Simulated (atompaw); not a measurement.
## PBE PAW (atompaw) dataset for antimony (Sb), scalar-relativistic all-electron reference.

The input file (atompaw 4.2.0.5):

```
Sb 51
GGA-PBE scalarrelativistic loggrid 1500 logderivrange -3 5 201
5 5 4 0 0 0
5 1 3
0 0 0
c
c
c
c
v
c
c
c
v
c
c
2
2.55 2.35 1.75 1.75
y
3.6
n
y
0.45
n
y
-0.15
n
custom rrkj gramschmidtortho besselshape
bessel
2.55
2.55
2.55
2.55
1.85
PWSCFOUT
UPFDX 0.0125d0 UPFXMIN -7.d0 UPFZMESH 51.d0
END
```

Command:

```bash
atompaw < Sb.input > Sb.log
```

Output (summary file):

```
Completed calculations for Sb (AE)

 Exchange-correlation type: GGA, Perdew-Burke-Ernzerhof

 Radial integration grid is logarithmic
 r0 =   1.7079462E-04 h =   8.7105254E-03   n =      1500 rmax =   8.0000000E+01

 Scalar relativistic calculation

 AEatom converged in  32 iterations
   nz     =  51.00
   delta  =       5.685002944568E-17

 All Electron Orbital energies:
  n  l      occupancy      energy
  1  0      2.0000000E+00 -2.2274354E+03
  2  0      2.0000000E+00 -3.3894963E+02
  3  0      2.0000000E+00 -6.6452300E+01
  4  0      2.0000000E+00 -1.0939119E+01
  5  0      2.0000000E+00 -9.4305315E-01
  2  1      6.0000000E+00 -3.0428394E+02
  3  1      6.0000000E+00 -5.5153219E+01
  4  1      6.0000000E+00 -7.4812156E+00
  5  1      3.0000000E+00 -3.5485471E-01
  3  2      1.0000000E+01 -3.7915629E+01
  4  2      1.0000000E+01 -2.4627677E+00

 Total energy
   Total                    :   -12962.90175608615209

 ---
 Completed calculations for Sb (SC)

 Exchange-correlation type: GGA, Perdew-Burke-Ernzerhof

 Radial integration grid is logarithmic
 r0 =   1.7079462E-04 h =   8.7105254E-03   n =      1500 rmax =   8.0000000E+01

 Scalar relativistic calculation

 SCatom converged in   3 iterations
   nz     =  51.00
   delta  =       4.024367325088E-17

 Valence Electron Orbital energies:
  n  l      occupancy      energy
   5  0      2.0000000E+00 -9.4305315E-01
   5  1      3.0000000E+00 -3.5485471E-01

 Total energy
   Total                    :   -12962.90175608804202
   Valence                  :     -347.35369683632268

 PAW parameters:
       lmax =            2
         rc =    2.5633233741790100
        irc =         1105
   rc_shape =    2.3700343467884282
    rc_vloc =    1.7624797112118535
    rc_core =    1.7624797112118535
   Vloc: truncated form - Vps(r)=A.sin(qr)/r for r<rc
   Projector type: RRKJ pseudization + Gram-Schmidt ortho.
   Bessel compensation charge shape zeroed at   2.3700E+00

 Number of basis functions     5
 No.   n  nodes  l      Energy         Cp coeff         Occ
  1    5    4    0   -0.9430532E+00  0.1000000E+01  0.2000000E+01
  2  999    5    0    0.3600000E+01  0.3086088E+00  0.0000000E+00
  3    5    3    1   -0.3548547E+00  0.1000000E+01  0.3000000E+01
  4  999    4    1    0.4500000E+00  0.1182522E-01  0.0000000E+00
  5  999    2    2   -0.1500000E+00  0.1000000E+01  0.0000000E+00

 Eigenvalues of overlap operator (in the basis of projectors):
    1        9.94359440E-02
    2        1.32703283E-01
    3        4.51197612E-01
    4        2.05373850E+00
    5        4.49976824E+00

 Orbital leakage outside PAW augmentation regions
   orb  is_core?  %out_of_sphere
   1 0    T           0.00
   2 0    T           0.00
   3 0    T           0.00
   4 0    T           0.00
   5 0    F          29.22
   2 1    T           0.00
   3 1    T           0.00
   4 1    T           0.01
   5 1    F          56.58
   3 2    T           0.00
   4 2    T           0.54

 Summary of PAW energies
   Total valence energy     :   -347.35370648235858
   Smooth energy            :      4.06058217656651
   One center               :   -351.41428865892510
   Smooth kinetic           :      4.03084477022121
   Vloc energy              :      1.54363663173947
   Smooth exch-corr         :    -11.58856878562469
   One-center xc            :   -328.61441012902685
```

Note: ghost state, extra bound levels that the all-electron valence spectrum of the same l lacks: d at -20.7 eV. A true bound ghost makes a file unfit for plane-wave use.

The run took about 2.9 s on one core of a shared server CPU.
